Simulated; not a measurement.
All-electron atom: Rf I in [Rn] 5f14 6d2 7s1.5 7p0.5 (fractional occupations, a model configuration). All-electron calculation, Dirac Kohn-Sham, LDA (Slater exchange, VWN5 correlation), spin-unpolarised, spherical densities, finite nucleus; open shells fill j = l - 1/2 first; Fermi nuclear charge, rms radius 5.95 fm (estimated from 0.836 A^(1/3) + 0.57 fm). Program: a radial shooting solver on a logarithmic mesh with Libxc functionals.

Spin-orbit splittings of the eigenvalues, e(l+1/2) - e(l-1/2), with zeta = 2 splitting/(2l+1) and mean radii in bohr:

| shell | occ. | splitting (eV) | zeta (eV) | <r> j=l-1/2 | <r> j=l+1/2 |
|---|---|---|---|---|---|
| 2p | 6 | 7184 | 4789 | 0.03663 | 0.04864 |
| 3p | 6 | 1707 | 1138 | 0.1130 | 0.1345 |
| 3d | 10 | 317.4 | 127.0 | 0.1151 | 0.1211 |
| 4p | 6 | 471.7 | 314.5 | 0.2576 | 0.2979 |
| 4d | 10 | 81.64 | 32.66 | 0.2905 | 0.3018 |
| 4f | 14 | 23.21 | 6.630 | 0.2827 | 0.2880 |
| 5p | 6 | 127.2 | 84.82 | 0.5385 | 0.6222 |
| 5d | 10 | 18.57 | 7.429 | 0.6729 | 0.7007 |
| 5f | 14 | 2.989 | 0.8540 | 0.9309 | 0.9620 |
| 6p | 6 | ? | ? | 1.261 | 1.544 |
| 6d | 2 | 0.8897 | 0.3559 | 2.634 | 2.948 |
| 7p | 0.5 | 1.074 | 0.7162 | 4.400 | 5.656 |

Estimate the 6p splitting.

Answer. 20.44 eV (zeta = 13.63 eV).

Run time: the run behind this took 0.22 s of wall time on one thread (processor not recorded).
